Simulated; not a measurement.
# Molecular dynamics, step by step

CH$_{2}$KO$_{2}$ (charge +1), singlet, PBE0-D4/def2-mTZVP. Settings (timestep in fs, temperature in K; T counts 12 degrees of freedom):

```yaml
hamiltonian: {xc: pbe0, dispersion: d4}
md: {n_steps: 80, timestep: 1.0, temperature: 100, ensemble: nve, seed: 708, initial_velocities: maxwell_boltzmann}
```

Start:

K1  (-0.290, 0.014, -3.236)
O2  (0.466, 0.297, 1.452)
C3  (-0.231, -0.251, 0.493)
O4  (-0.093, -0.025, -0.690)
H5  (1.118, 0.916, 1.086)
H6  (-0.970, -0.952, 0.896)
(Å)

```
step  time (fs)  potential energy less the start (meV)  kinetic energy (meV)  T (K)
   0       0.00                                    0.0                  51.7    100
   5       5.00                                   26.0                  26.1     50
  10      10.00                                   30.1                  22.0     43
  15      15.00                                   26.8                  25.6     49
  20      20.00                                   19.8                  32.6     63
  25      25.00                                   13.2                  39.0     76
  30      30.00                                   19.5                  32.6     63
  35      35.00                                   29.7                  22.3     43
  40      40.00                                   29.8                  22.4     43
  45      45.00                                    9.6                  42.6     82
  50      50.00                                   19.7                  32.8     63
  55      55.00                                   34.8                  17.6     34
  60      60.00                                   34.4                  17.9     35
  65      65.00                                   24.0                  28.0     54
  70      70.00                                   20.7                  31.3     61
  75      75.00                                   17.6                  34.4     66
  80      80.00                                   36.7                  15.7     30
```

Step 15, positions (Å) and forces (eV/Å):

| atom | x | y | z | Fx | Fy | Fz |
| --- | --- | --- | --- | --- | --- | --- |
| K1 | -0.294 | 0.017 | -3.248 | 0.001 | -0.007 | -0.076 |
| O2 | 0.468 | 0.295 | 1.469 | -0.528 | -0.091 | 0.013 |
| C3 | -0.236 | -0.233 | 0.495 | -0.109 | -0.538 | 0.987 |
| O4 | -0.073 | -0.049 | -0.682 | 0.164 | 0.435 | -0.893 |
| H5 | 1.044 | 0.978 | 1.113 | 0.550 | 0.302 | -0.144 |
| H6 | -0.995 | -0.910 | 0.890 | -0.079 | -0.102 | 0.114 |

Step 20, positions (Å) and forces (eV/Å):

```json
{"atom": "K1", "x": "-0.296", "y": "0.018", "z": "-3.253", "Fx": "0.002", "Fy": "-0.009", "Fz": "-0.039"}
{"atom": "O2", "x": "0.457", "y": "0.299", "z": "1.470", "Fx": "0.727", "Fy": "0.770", "Fz": "0.209"}
{"atom": "C3", "x": "-0.224", "y": "-0.241", "z": "0.510", "Fx": "-0.842", "Fy": "-0.270", "Fz": "-0.563"}
{"atom": "O4", "x": "-0.069", "y": "-0.050", "z": "-0.682", "Fx": "0.193", "Fy": "0.099", "Fz": "0.083"}
{"atom": "H5", "x": "1.099", "y": "0.957", "z": "1.110", "Fx": "-0.306", "Fy": "-0.515", "Fz": "0.215"}
{"atom": "H6", "x": "-1.029", "y": "-0.882", "z": "0.894", "Fx": "0.227", "Fy": "-0.074", "Fz": "0.095"}
```

Step 50, positions (Å) and forces (eV/Å):

```json
{"atom": "K1", "x": "-0.305", "y": "0.022", "z": "-3.284", "Fx": "0.018", "Fy": "-0.017", "Fz": "0.077"}
{"atom": "O2", "x": "0.449", "y": "0.313", "z": "1.499", "Fx": "-0.342", "Fy": "-0.255", "Fz": "0.176"}
{"atom": "C3", "x": "-0.234", "y": "-0.241", "z": "0.524", "Fx": "-0.414", "Fy": "0.036", "Fz": "1.026"}
{"atom": "O4", "x": "-0.030", "y": "-0.075", "z": "-0.652", "Fx": "0.046", "Fy": "0.020", "Fz": "-0.770"}
{"atom": "H5", "x": "1.109", "y": "0.915", "z": "1.143", "Fx": "0.489", "Fy": "0.283", "Fz": "-0.202"}
{"atom": "H6", "x": "-1.051", "y": "-0.842", "z": "0.958", "Fx": "0.204", "Fy": "-0.066", "Fz": "-0.307"}
```

Last step (80):

K1  (-0.311, 0.023, -3.299)
O2  (0.432, 0.330, 1.516)
C3  (-0.229, -0.252, 0.545)
O4  (-0.011, -0.077, -0.649)
H5  (1.242, 0.778, 1.184)
H6  (-1.056, -0.858, 0.944)
(Å)

The run took about 4.1 min on 2 CPU threads (shared host).
